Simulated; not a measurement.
All-electron atom: Mt in [Rn] 5f14 6d7 7s2 (a chosen configuration; the ground configuration is not known).

All-electron calculation, Dirac Kohn-Sham, BP86, spin-unpolarised, spherical densities, finite nucleus; open shells fill j = l - 1/2 first; Fermi nuclear charge, rms radius 6.02 fm (estimated from 0.836 A^(1/3) + 0.57 fm). Program: a radial shooting solver on a logarithmic mesh with Libxc functionals.

Energy parts (hartree):
| part | energy |
|---|---|
| total | -43954.1460 |
| kinetic | 60899.5579 |
| electron-nucleus | -120019.9729 |
| Hartree | 15835.1268 |
| exchange-correlation | -668.8578 |

Orbitals (lengths in bohr, moments of r in powers of bohr; r(90%) holds 90 % of the orbital's charge):
orbital  occ.  eigenvalue (hartree)  r(90%)       <r^4>
1s1/2       2             -6533.912  0.0196   7.434e-08
2s1/2       2             -1309.708  0.0684   9.091e-06
2p1/2       2             -1274.733  0.0579   4.806e-06
2p3/2       4             -933.0142  0.0751  0.00001328
3s1/2       2             -347.9208   0.167   0.0003260
3p1/2       2             -330.8630   0.159   0.0002645
3p3/2       4             -248.7824   0.190   0.0005502
3d3/2       4             -221.9181   0.168   0.0003331
3d5/2       6             -207.4079   0.177   0.0004025
4s1/2       2             -97.56454   0.345    0.006166
4p1/2       2             -89.28387   0.343    0.005974
4p3/2       4             -66.16903   0.402     0.01125
4d3/2       4             -53.21873   0.399     0.01078
4d5/2       6             -49.37678   0.415     0.01259
4f5/2       6             -32.35405   0.399     0.01059
4f7/2       8             -31.23722   0.406     0.01139
5s1/2       2             -24.38817   0.675     0.09197
5p1/2       2             -20.75012   0.693      0.1016
5p3/2       4             -14.29356   0.812      0.1919
5d3/2       4              -8.98114   0.882      0.2637
5d5/2       6              -8.05308   0.920      0.3125
5f5/2       6              -1.89590    1.17      0.8348
5f7/2       8              -1.71539    1.20      0.9335
6s1/2       2              -4.06777    1.42       1.779
6p1/2       2              -2.82401    1.54       2.498
6p3/2       4              -1.59750    1.91       5.886
6d3/2       4              -0.26380    2.93       34.11
6d5/2       3              -0.18394    3.27       53.57
7s1/2       2              -0.29914    3.98       109.3

The highest occupied level is 6d5/2 at -5.005 eV. The electron density at the nucleus is 2.675e+07 e/bohr^3. The density falls to 0.001 e/bohr^3 at r = 4.55 bohr. Summed over all electrons, <r^2> = 81.95 bohr^2, which gives a Langevin (diamagnetic) susceptibility term of -64.9 x 10^-6 cm^3/mol.

The calculation behind this took 0.28 s of wall time on one thread (processor not recorded).
